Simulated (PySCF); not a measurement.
## Continuum solvent and chemical shifts

Structure with atom numbers: `[CH2:1]=[CH:2][CH:3]([CH:4]=[CH2:5])[CH:6]=[CH2:7]`; H(Xn) means a hydrogen on atom n. Ha(C1), Ha(C5), Ha(C7) are cis to C3; Hb(C1), Hb(C5), Hb(C7) are trans to C3.

GIAO PBE0/pcSseg-1 in PySCF 2.14.0 with density-fitted response routines on one PBE0-D3(BJ)/def2-SVP conformer, non-relativistic, equivalent nuclei averaged. Solvents enter as an IEF-PCM continuum (chloroform with ε = 4.7, dimethylsulfoxide with ε = 46.8) around the gas-phase geometry. Shifts are referred to TMS computed in the same medium.

Gas phase, δ in ppm: C2/C4/C6 148.8, C1/C5/C7 123.2, C3 58.4, H(C2)/H(C4)/H(C6) 5.86, Ha(C1)/Ha(C5)/Ha(C7) 5.38, Hb(C1)/Hb(C5)/Hb(C7) 5.37, H(C3) 3.19. Dipole moment 0.07 D.

Task: How does each δ change in the continuum?

Result: 
```json
{"atoms": "C2/C4/C6", "environment": "alkene CH", "Δδ, chloroform": "+1.6", "Δδ, dimethylsulfoxide": "+2.2"}
{"atoms": "C1/C5/C7", "environment": "terminal =CH2 carbon", "Δδ, chloroform": "+0.7", "Δδ, dimethylsulfoxide": "+1.1"}
{"atoms": "C3", "environment": "allylic sp3 CH", "Δδ, chloroform": "+0.4", "Δδ, dimethylsulfoxide": "+0.5"}
{"atoms": "H(C2)/H(C4)/H(C6)", "environment": "hydrogen on an alkene CH", "Δδ, chloroform": "+0.12", "Δδ, dimethylsulfoxide": "+0.17"}
{"atoms": "Ha(C1)/Ha(C5)/Ha(C7)", "environment": "hydrogen on a terminal =CH2 carbon", "Δδ, chloroform": "+0.08", "Δδ, dimethylsulfoxide": "+0.12"}
{"atoms": "Hb(C1)/Hb(C5)/Hb(C7)", "environment": "hydrogen on a terminal =CH2 carbon", "Δδ, chloroform": "+0.09", "Δδ, dimethylsulfoxide": "+0.13"}
{"atoms": "H(C3)", "environment": "hydrogen on an allylic sp3 CH", "Δδ, chloroform": "+0.13", "Δδ, dimethylsulfoxide": "+0.20"}
```

Changes are relative to the gas phase. The dipole moment becomes 0.13 D in chloroform, 0.16 D in dimethylsulfoxide.

Task: Which nuclei move most (in ppm), and what does the model miss?

Result: C2/C4/C6 (alkene CH, +2.2 ppm) in dimethylsulfoxide. A continuum only polarises the solute; specific hydrogen bonds, the anisotropy of aromatic solvents and changes of geometry or conformer are outside it.

Cost: 3 timed runs behind this (PBE0/pcSseg-1 NMR shielding; inputs of 17 atoms) took 19 to 21 s of wall time each, on one thread of Arm Neoverse V1 (where recorded). Some hosts were shared with other jobs.
